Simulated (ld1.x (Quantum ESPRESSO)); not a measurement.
## Building the PAW potential for uranium (U) (PBE, non-relativistic).

U, PAW, made with ld1.x (Quantum ESPRESSO) 7.5 (PBE, non-relativistic). Core [Xe] 4f14 5d10 6s2, reference 5f3 6p6 6d1 7s1 7p0 (charge +1). Waves: 7s (bound): rcut 3.90, rcutus 4.25 bohr; 7s channel at 2.65 Ry: rcut 3.90, rcutus 4.25 bohr; 6p (bound): rcut 0.70, rcutus 0.95 bohr; 7p (bound, empty): rcut 0.70, rcutus 0.95 bohr; 6d (bound): rcut 2.85, rcutus 3.00 bohr; 6d channel at 0.05 Ry: rcut 2.85, rcutus 3.00 bohr; 5f (bound): rcut 1.35, rcutus 1.75 bohr; 5f channel at 0.15 Ry: rcut 1.35, rcutus 1.75 bohr. Local part: all-electron potential smoothed inside 2.85 bohr (lloc = -1). Core correction: none. Augmentation charge: BESSEL, radius 0.65 bohr.

All-electron outer shells of the reference configuration (PBE, non-relativistic, ld1.x):

| shell | level (eV) | outermost node (bohr) | outermost maximum (bohr) |
| --- | --- | --- | --- |
| 5d | -110.78 | 0.43 | 0.80 |
| 6s | -41.49 | 0.88 | 1.53 |
| 6p | -27.82 | 0.93 | 1.70 |
| 5f | -15.39 | 0.43 | 0.99 |
| 6d | -9.00 | 1.06 | 2.23 |
| 7s | -7.85 | 2.00 | 3.82 |
| 7p | -5.33 | 2.28 | 4.61 |

Question: Is a potential produced?

Answer: No. ld1.x (Quantum ESPRESSO) 7.5 stopped with "new_paw_hamiltonian: negative rho": the spherical valence density built from the smooth waves and the augmentation charge turned negative at some radius.

Timing: the calculation behind this lasted 0.16 s of wall time on one thread (processor not recorded).
